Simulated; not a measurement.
Reactions of `CBBC`.

Isolated molecules relaxed with PBE0-D4/def2-TZVP; ΔE leaves out vibrations. CBS: MP2 limit from def2 TZ/QZ plus the TZ coupled-cluster correction, frozen cores. This one scheme is used for every species. Functionals use def2-TZVPP. Triplets are unrestricted, without spin–orbit coupling. def2 core potentials past Kr. For In outer-core shells are correlated without core-valence functions, which leaves a few kJ/mol of doubt a bond. One conformer a species, not always the lowest. Close contacts that the SMILES don't draw, and that count in the energies: S···B 2.15 Å in `CBCS`.

```json
{"reaction": "`CBBC` + NH₃ → `CBN` + `BC`", "PBE0-D4 (kcal/mol)": "-34.8", "CCSD/CBS(def2) (kcal/mol)": "-35.9", "CCSD(T)/CBS(def2) (kcal/mol)": "-36.0"}
{"reaction": "`CBBC` + `CC(O)CF` → `CBBO` + `CC(C)CF`", "PBE0-D4 (kcal/mol)": "-34.3", "CCSD/CBS(def2) (kcal/mol)": "-35.7", "CCSD(T)/CBS(def2) (kcal/mol)": "-36.0"}
{"reaction": "`CBBC` → `BBC` + `[CH2]` (triplet)", "PBE0-D4 (kcal/mol)": "114.8", "CCSD/CBS(def2) (kcal/mol)": "112.1", "CCSD(T)/CBS(def2) (kcal/mol)": "114.8"}
{"reaction": "`CBBC` + `NBN` → `CBNBN` + `BC`", "PBE0-D4 (kcal/mol)": "-30.9", "CCSD/CBS(def2) (kcal/mol)": "-32.9", "CCSD(T)/CBS(def2) (kcal/mol)": "-33.2"}
{"reaction": "`CBBC` + `OBS` → `CSBO` + `BBC`", "PBE0-D4 (kcal/mol)": "14.0", "CCSD/CBS(def2) (kcal/mol)": "13.8", "CCSD(T)/CBS(def2) (kcal/mol)": "13.6"}
{"reaction": "`CBBC` + `O[SiH2][SiH3]` → `CBO[SiH2][SiH3]` + `BC`", "PBE0-D4 (kcal/mol)": "-34.3", "CCSD/CBS(def2) (kcal/mol)": "-36.5", "CCSD(T)/CBS(def2) (kcal/mol)": "-36.6"}
{"reaction": "`CBBC` + `CC(=O)O` → `CBOC(C)=O` + `BC`", "PBE0-D4 (kcal/mol)": "-26.8", "CCSD/CBS(def2) (kcal/mol)": "-30.0", "CCSD(T)/CBS(def2) (kcal/mol)": "-30.0"}
{"reaction": "`CBBC` + `C[CH2][InH2]` → `C[BH][InH2]` + `CBCC`", "PBE0-D4 (kcal/mol)": "-7.9", "CCSD/CBS(def2) (kcal/mol)": "-7.7", "CCSD(T)/CBS(def2) (kcal/mol)": "-7.6"}
{"reaction": "`CBBC` + CH₃SH → `CBCS` + `BC`", "PBE0-D4 (kcal/mol)": "-8.6", "CCSD/CBS(def2) (kcal/mol)": "-7.3", "CCSD(T)/CBS(def2) (kcal/mol)": "-8.9"}
{"reaction": "`CBBC` + `O[SiH](O)F` → `CBO[SiH](O)F` + `BC`", "PBE0-D4 (kcal/mol)": "-33.5", "CCSD/CBS(def2) (kcal/mol)": "-36.0", "CCSD(T)/CBS(def2) (kcal/mol)": "-35.9"}
```

Largest T1 diagnostic: 0.015, for `CC(=O)O`.

Wall-clock times of runs on species here (3 to 14 atoms): PBE0-D4/def2-TZVPP single point (24 runs), 0.35 to 6.5 s each on 2 to 4 threads; PBE0-D4/def2-TZVP relaxation (24 runs), 2.4 s to 3.9 min each on 2 to 4 threads; CCSD(T)/def2-TZVPP single point (24 runs), 1 s to 18 min each on 2 to 4 threads, plus one NVIDIA H100 GPU for 2 of the runs; PBE0-D4/def2-TZVP vibrational analysis (23 runs), 1.9 s to 4.1 min each on 2 to 4 threads. They ran on various AMD EPYC, Arm Neoverse and Intel Xeon processors (where recorded). Some hosts and some GPUs were shared, and the program was a development build.
